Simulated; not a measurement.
Reaction (substitution at a C–Si bond): `N[SiH2]C(O)=[Se]` + `O[SiH3]` → `OC(=[Se])O[SiH3]` + `N[SiH3]`

Computed with an electronic-structure code on PBE0-D4/def2-TZVP structures; ΔE is electronic, products minus reactants. CBS: MP2 limit from def2 TZ/QZ plus the TZ coupled-cluster correction, frozen cores. This one scheme is used for every species. DFT in def2-TZVPP. B3LYP here is the variant with VWN-RPA as its local correlation; programs differ in this. For Se outer-core shells are correlated without core-valence functions, which leaves a few kJ/mol of doubt a bond. Scalar relativity is left out up to krypton. Each species was taken in one conformer, which may not be the lowest.

```tsv
level	ΔE (kJ/mol)	difference from CCSD(T)/CBS
PBE-D4	8.1	-8.1
r2SCAN-D4	4.7	-11.5
PBE0-D4	3.9	-12.3
B3LYP-D4	9.0	-7.2
ωB97X-V	-0.6	-16.8
ωB97M-V	3.4	-12.8
B2PLYP	10.8	-5.4
PBE	7.5	-8.7
r2SCAN	4.4	-11.8
PBE0	3.2	-13.0
B3LYP	8.0	-8.2
HF/def2-TZVPP	-9.3	-25.5
MP2/def2-TZVPP	14.3	-1.9
SCS-MP2/def2-TZVPP	11.6	-4.6
CCSD/def2-TZVPP	9.1	-7.1
CCSD(T)/def2-TZVPP	11.6	-4.6
HF/def2-QZVPP	-8.9	-25.1
MP2/def2-QZVPP	17.1	0.9
SCS-MP2/def2-QZVPP	14.7	-1.5
HF/CBS(def2)	-8.9	-25.1
MP2/CBS(def2)	18.9	2.7
CCSD/CBS(def2)	13.7	-2.5
CCSD(T)/CBS	16.2	0
```

Largest T1 diagnostic among the species: 0.017.

From PBE to PBE0 (25 % exact exchange), in def2-TZVPP and without D4, ΔE moves by −4.3 kJ/mol. In def2-TZVPP, CCSD(T) changes the Hartree–Fock value by +20.9 kJ/mol (the triples alone add +2.5 kJ/mol) and MP2 changes it by +23.6 kJ/mol.

CCSD(T)/CBS has its own doubt, a few kJ/mol and more with outer-core shells, so smaller differences from it don't rank the levels.

Wall-clock times of runs on species here (6 to 10 atoms): PBE-D4/def2-TZVPP single point (4 runs), 0.65 to 2.8 s each; B97M-V/def2-TZVPP single point (3 runs), 2 to 11 s each; PBE0-D4/def2-TZVP relaxation (4 runs), 4 to 81 s each; CCSD(T)/def2-TZVPP single point (4 runs), 3.6 s to 4.1 min each. They ran on 2 to 4 threads of Arm Neoverse V1 or Arm Neoverse V2 (where recorded). Some hosts were shared, so the times are rough. The program was a development build.
